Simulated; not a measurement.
Values are calculated unless marked as measured or tabulated.
Ac I, 89 electrons, occupied as [Rn] 6d1 7s2. Level of theory: scalar-relativistic Kohn-Sham, XLYP, spin-polarised, spherical densities, finite nucleus; open shells are filled with parallel spins first (spin-orbit coupling, left out, can overturn this in heavy ions); Fermi nuclear charge, rms radius 5.6697 fm (a radial shooting solver on a logarithmic mesh with Libxc functionals).

Radial electron density D(r) = 4 pi r^2 rho(r):

r (bohr),D(r) (e/bohr),spin D(r)
0.0009117,16.38,-5.23e-07
0.001266,25.36,-8.98e-07
0.001743,37.88,-0.00000160
0.0024,54.73,-0.00000305
0.003305,75.58,-0.00000634
0.004552,98.18,-0.0000143
0.006319,118.0,-0.0000341
0.008702,127.1,-0.0000791
0.01198,122.8,-0.000170
0.0165,113.1,-0.000307
0.02291,118.9,-0.000349
0.03155,149.5,0.000270
0.04345,173.1,0.00270
0.05983,154.2,0.00760
0.0824,137.3,0.0116
0.1144,163.1,0.00723
0.1575,140.8,-0.000370
0.2169,98.60,0.0103
0.2987,116.5,0.0212
0.4147,82.63,0.000801
0.5711,40.90,0.0238
0.7865,31.91,0.0600
1.083,17.17,0.000395
1.492,9.007,0.0462
2.07,5.008,0.266
2.851,2.037,0.342
3.927,0.9696,0.226
5.407,0.4173,0.0810
7.507,0.08631,0.0141
10.34,0.007437,0.00139
14.24,0.0001884,0.0000584

D(r) has 4 maxima, at r = 0.00913, 0.0445, 0.124, 0.308 bohr, and minima at 0.0182, 0.0785, 0.220 bohr, inside which lie 1.85, 10.89, 30.14 electrons.

The run behind this took 0.38 s (wall time) on one thread (processor not recorded).
